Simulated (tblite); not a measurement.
Compound: C₄H₉BN (doublet state).
Bonds: C1–N2, N2–B3, B3–C4, C4–C5, C5–C6, C4–C6. Hydrogens: H7, H8, H9 on C1; H10 on N2; H11 on B3; H12, H13 on C5; H14, H15 on C6.

Computed with GFN2-xTB (tblite), gas phase: L-BFGS steps from a force-field or distance-geometry start until the largest atomic force falls under 0.01 eV/Å.

Step 14: E = -468.2167 eV
```
atom  x, y, z in Å  |  force x, y, z in eV/Å
C1      2.7291   -0.1160    0.2385    0.374  -0.034  -0.093
N2      1.3660    0.3591    0.2471    0.551   0.360   0.721
B3      0.3212    0.2213   -0.7247   -0.096  -0.052   0.521
C4     -1.0848    0.0407   -0.2574   -0.044  -0.256   0.022
C5     -2.1022   -0.2034    0.7941    0.636  -0.014  -0.008
C6     -2.5042   -0.0728   -0.6480    0.731   0.191  -0.407
H7      3.2787    0.1142    1.1470   -0.314   0.304   0.424
H8      2.8025   -1.1979    0.1629   -0.455  -0.245  -0.223
H9      3.3649    0.2791   -0.5510   -0.112   0.264  -0.558
H10     1.2632    1.1463    0.8736   -0.194  -0.458   0.347
H11     0.6844    0.2975   -1.8208   -0.204  -0.487  -0.707
H12    -2.2227   -1.2098    1.1952    0.157   0.138  -0.049
H13    -2.2159    0.5374    1.5725   -0.305   0.255  -0.170
H14    -2.8187   -1.0015   -1.1002   -0.176   0.017  -0.188
H15    -2.8662    0.8135   -1.1508   -0.549   0.020   0.370
```

Step 15: E = -468.3245 eV
```
atom  x, y, z in Å  |  force x, y, z in eV/Å
C1      2.7361   -0.1191    0.2311    0.383   0.071   0.160
N2      1.3889    0.3781    0.2434    0.205  -0.089   0.211
B3      0.3472    0.2360   -0.7162   -0.550  -0.146   0.478
C4     -1.0751    0.0747   -0.2621    0.285  -0.368  -0.004
C5     -2.0935   -0.2014    0.7776    0.600  -0.022   0.561
C6     -2.4847   -0.0758   -0.6518    0.222   0.416  -0.739
H7      3.2613    0.1208    1.1505   -0.116   0.216   0.356
H8      2.8027   -1.2021    0.1576   -0.434  -0.198  -0.221
H9      3.3571    0.2856   -0.5569    0.092   0.242  -0.615
H10     1.2600    1.1167    0.8996   -0.172  -0.022   0.749
H11     0.6765    0.2497   -1.8209   -0.066  -0.439  -0.741
H12    -2.2160   -1.2159    1.1698    0.274   0.313   0.025
H13    -2.2479    0.5515    1.5413   -0.247   0.090  -0.127
H14    -2.8166   -1.0118   -1.0807   -0.062   0.131  -0.341
H15    -2.9006    0.8205   -1.1042   -0.414  -0.195   0.247
```

Step 16: E = -468.4282 eV
```
atom  x, y, z in Å  |  force x, y, z in eV/Å
C1      2.7583   -0.1229    0.2256    0.304   0.133   0.124
N2      1.4230    0.3949    0.2267   -0.325   0.311   0.420
B3      0.3702    0.2598   -0.7072   -0.545  -0.306  -0.258
C4     -1.0657    0.1392   -0.2642    0.027  -0.540   0.059
C5     -2.0804   -0.1923    0.7730    0.425   0.124   0.292
C6     -2.4697   -0.0675   -0.6669   -0.004   0.304  -0.332
H7      3.2413    0.1317    1.1627    0.140   0.093   0.216
H8      2.8051   -1.2125    0.1511   -0.333   0.014  -0.180
H9      3.3692    0.2908   -0.5718    0.127   0.088  -0.359
H10     1.2530    1.0737    0.9518   -0.008  -0.378   0.381
H11     0.6758    0.1746   -1.8443   -0.159  -0.303  -0.036
H12    -2.1908   -1.2234    1.1396    0.386   0.550   0.123
H13    -2.3145    0.5681    1.5182   -0.068  -0.183  -0.160
H14    -2.8034   -1.0298   -1.0668    0.157   0.538  -0.394
H15    -2.9760    0.8233   -1.0496   -0.125  -0.446   0.103
```

Step 17: E = -468.4739 eV
```
atom  x, y, z in Å  |  force x, y, z in eV/Å
C1      2.7631   -0.1168    0.2285   -0.031   0.240   0.050
N2      1.4244    0.4014    0.2668   -0.440  -0.376  -0.647
B3      0.3830    0.2454   -0.6887   -0.388  -0.273  -0.273
C4     -1.0429    0.0731   -0.2682    0.423  -0.116  -0.048
C5     -2.0466   -0.2003    0.7686   -0.077   0.053   0.069
C6     -2.4334   -0.0691   -0.6874   -0.447  -0.079   0.127
H7      3.2285    0.1445    1.1742    0.373  -0.061   0.003
H8      2.7646   -1.2115    0.1336   -0.094   0.256  -0.082
H9      3.3336    0.3119   -0.6017    0.127  -0.080   0.001
H10     1.2447    1.0761    0.9663   -0.059   0.181   0.968
H11     0.6442    0.1701   -1.8396    0.087  -0.275   0.069
H12    -2.2062   -1.2075    1.1525    0.359   0.225   0.162
H13    -2.2787    0.5763    1.4870   -0.035   0.001   0.026
H14    -2.8354   -1.0065   -1.0810    0.282   0.394  -0.340
H15    -2.9474    0.8206   -1.0329   -0.079  -0.089  -0.085
```

Problem. Estimate the geometry and energy of step 18. (The exact step hangs on the optimiser's Hessian estimate; all steps are aligned on step 17, rigid shifts and turns removed.)

Solution. E = -468.5212 eV, largest force 0.549 eV/Å
```
atom  x, y, z in Å  |  force x, y, z in eV/Å
C1      2.7727   -0.1149    0.2279   -0.176   0.203   0.002
N2      1.4261    0.4018    0.2507   -0.379   0.102  -0.107
B3      0.3776    0.2477   -0.7000   -0.116  -0.239  -0.209
C4     -1.0448    0.1060   -0.2642   -0.058  -0.225  -0.088
C5     -2.0488   -0.1923    0.7720   -0.070   0.146  -0.081
C6     -2.4434   -0.0636   -0.6858   -0.131  -0.009   0.289
H7      3.2328    0.1453    1.1794    0.300  -0.060  -0.093
H8      2.7694   -1.2108    0.1339   -0.067   0.273  -0.066
H9      3.3528    0.3055   -0.6026    0.052  -0.070   0.079
H10     1.2433    1.0599    0.9884    0.007  -0.311   0.374
H11     0.6519    0.1476   -1.8501   -0.002  -0.239   0.162
H12    -2.1852   -1.2051    1.1509    0.365   0.234   0.154
H13    -2.3081    0.5734    1.4975    0.019  -0.047  -0.062
H14    -2.8192   -1.0061   -1.0884    0.266   0.353  -0.326
H15    -2.9816    0.8133   -1.0318   -0.010  -0.111  -0.028
```

The energy changes by -0.0472 eV. The first-order estimate −F·Δx gives -0.0630 eV and the mean of the old and new forces, exact on a quadratic surface, -0.0471 eV. The step makes an angle of 66° with the force vector and moves no atom by more than 0.035 Å.

What follows is the cost of the whole relaxation. On one thread of an Arm Neoverse V2, no GPU, shared host, this took 0.45 s.
